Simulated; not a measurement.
Reactions of `CC(C)OBS`.

Isolated molecules relaxed with PBE0-D4/def2-TZVP; ΔE leaves out vibrations. CCSD(T)/CBS adds triple-zeta CCSD(T) − MP2 to the extrapolated MP2 energy (def2 sets, frozen cores). This one scheme is used for every species, atoms too. DFT in def2-TZVPP. No spin–orbit coupling; open shells (•) take unrestricted orbitals. Spin–orbit coupling would lower the free atoms: a little for B, C, O, S. Elements past krypton have def2 core potentials. Bonds to Br, Cd, Ge are less sure, by a few kJ/mol each and by 10 to 20 or more in all where they break to atoms, as the def2 sets lack core-valence functions. Scalar relativity is left out up to krypton. One conformer a species, not always the lowest.

```json
{"reaction": "`CC(C)OBS` → `BS` + `CC(C)=O`", "MP2/CBS(def2) (kcal/mol)": "49.4", "r2SCAN-D4 (kcal/mol)": "46.7", "HF/CBS(def2) (kcal/mol)": "39.7", "CCSD/CBS(def2) (kcal/mol)": "47.1", "CCSD(T)/CBS(def2) (kcal/mol)": "47.3"}
{"reaction": "`CC(C)OBS` + `[OH][Al]([F])[Cl]` → `C[O][Al]([F])[Cl]` + `CCOBS`", "MP2/CBS(def2) (kcal/mol)": "20.3", "r2SCAN-D4 (kcal/mol)": "18.0", "HF/CBS(def2) (kcal/mol)": "14.0", "CCSD/CBS(def2) (kcal/mol)": "18.4", "CCSD(T)/CBS(def2) (kcal/mol)": "18.9"}
{"reaction": "`CC(C)OBS` + H₂ → `BOC(C)C` + H₂S", "MP2/CBS(def2) (kcal/mol)": "15.1", "r2SCAN-D4 (kcal/mol)": "15.5", "HF/CBS(def2) (kcal/mol)": "7.6", "CCSD/CBS(def2) (kcal/mol)": "11.9", "CCSD(T)/CBS(def2) (kcal/mol)": "13.3"}
{"reaction": "`CC(C)OBS` → `OBS` + `C=CC`", "MP2/CBS(def2) (kcal/mol)": "19.6", "r2SCAN-D4 (kcal/mol)": "20.2", "HF/CBS(def2) (kcal/mol)": "13.4", "CCSD/CBS(def2) (kcal/mol)": "18.1", "CCSD(T)/CBS(def2) (kcal/mol)": "18.4"}
{"reaction": "`CC(C)OBS` + `O[SiH](Br)O[SiH3]` → `CO[SiH](Br)O[SiH3]` + `CCOBS`", "MP2/CBS(def2) (kcal/mol)": "18.8", "r2SCAN-D4 (kcal/mol)": "16.9", "HF/CBS(def2) (kcal/mol)": "13.4", "CCSD/CBS(def2) (kcal/mol)": "17.1", "CCSD(T)/CBS(def2) (kcal/mol)": "17.5"}
{"reaction": "`CC(C)OBS` → `[CH2]` (triplet) + `CCOBS`", "MP2/CBS(def2) (kcal/mol)": "111.5", "r2SCAN-D4 (kcal/mol)": "102.8", "HF/CBS(def2) (kcal/mol)": "72.1", "CCSD/CBS(def2) (kcal/mol)": "105.5", "CCSD(T)/CBS(def2) (kcal/mol)": "108.3"}
{"reaction": "`CC(C)OBS` + `CC(C)[O][Cd][OH]` → `CC(C)[O][Cd][O]C(C)C` + `OBS`", "MP2/CBS(def2) (kcal/mol)": "1.6", "r2SCAN-D4 (kcal/mol)": "-0.5", "HF/CBS(def2) (kcal/mol)": "3.7", "CCSD/CBS(def2) (kcal/mol)": "2.1", "CCSD(T)/CBS(def2) (kcal/mol)": "1.4"}
{"reaction": "`CC(C)OBS` → `[BH]S`• + `CC(C)[O]`•", "MP2/CBS(def2) (kcal/mol)": "151.6", "r2SCAN-D4 (kcal/mol)": "131.2", "HF/CBS(def2) (kcal/mol)": "105.9", "CCSD/CBS(def2) (kcal/mol)": "139.2", "CCSD(T)/CBS(def2) (kcal/mol)": "141.9"}
{"reaction": "`CC(C)OBS` + `C[S][Ge][OH]` → `C[O][Ge][S]C` + `CCOBS`", "MP2/CBS(def2) (kcal/mol)": "19.5", "r2SCAN-D4 (kcal/mol)": "17.2", "HF/CBS(def2) (kcal/mol)": "15.6", "CCSD/CBS(def2) (kcal/mol)": "18.2", "CCSD(T)/CBS(def2) (kcal/mol)": "18.2"}
{"reaction": "`CC(C)OBS` → B• + 3 C• + 9 H• + O• + S•", "MP2/CBS(def2) (kcal/mol)": "1420.1", "r2SCAN-D4 (kcal/mol)": "1409.2", "HF/CBS(def2) (kcal/mol)": "1052.6", "CCSD/CBS(def2) (kcal/mol)": "1381.6", "CCSD(T)/CBS(def2) (kcal/mol)": "1400.3"}
```

Largest T1 diagnostic: 0.018, for `[BH]S`•.

Wall-clock times of runs on species here (2 to 23 atoms): PBE0-D4/def2-TZVPP single point (20 runs), 0.05 to 25 s each on 2 to 4 threads, plus one NVIDIA H100 GPU for 4 of the runs; r2SCAN-D4/def2-TZVPP single point (20 runs), 0.2 to 19 s each on 2 to 4 threads, plus one NVIDIA H100 GPU for 4 of the runs; CCSD(T)/def2-TZVPP single point (20 runs), 0.1 s to 9.3 min each on 2 to 4 threads, plus one NVIDIA H100 GPU for 6 of the runs; PBE0-D4/def2-TZVP relaxation (20 runs), 0.15 s to 4.5 min each on 2 to 4 threads, plus one NVIDIA H100 GPU for 5 of the runs; PBE0-D4/def2-TZVP vibrational analysis (15 runs), 0.15 s to 3 min each on 2 to 4 threads, plus one NVIDIA H100 GPU for one of the runs. They ran on various AMD EPYC, Arm Neoverse and Intel Xeon processors (where recorded). Some hosts and some GPUs were shared, so the times are rough. The program was a development build.
